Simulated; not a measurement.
The gradient vanishes at this geometry of H9NSi3 (drawn as [SiH3]N[SiH2][SiH3]).

```xyz
13

Si     1.5182     1.2826    -0.3811
N      1.3323    -0.2963     0.2982
Si    -0.1065    -1.1758     0.7128
Si    -2.0073    -0.2651    -0.3190
H      2.6618     1.2947    -1.3250
H      1.7638     2.3389     0.6342
H      0.2652     1.6119    -1.0965
H      2.1944    -0.7380     0.5933
H      0.0448    -2.5951     0.2964
H     -0.3443    -1.1985     2.1829
H     -3.1616    -1.1283     0.0402
H     -1.8741    -0.2416    -1.7957
H     -2.2867     1.1107     0.1594
```
Charge 0, spin multiplicity 1.

### Question
Minimum or saddle, according to B3LYP (VWN5)-D3(BJ)/def2-TZVP, restricted?

### Answer
Minimum. Modes (cm⁻¹): 42, 48, 117, 168, 243, 345, 372, 408, 526, 607, 616, 711, 720, 749, 841, 916, 939, 943, 951, 956, 981, 987, 1007, 1218, 2175, 2192, 2201, 2211, 2221, 2222, 2228, 2244, 3542. The finite-difference Hessian keeps the D3 coordination weights fixed.
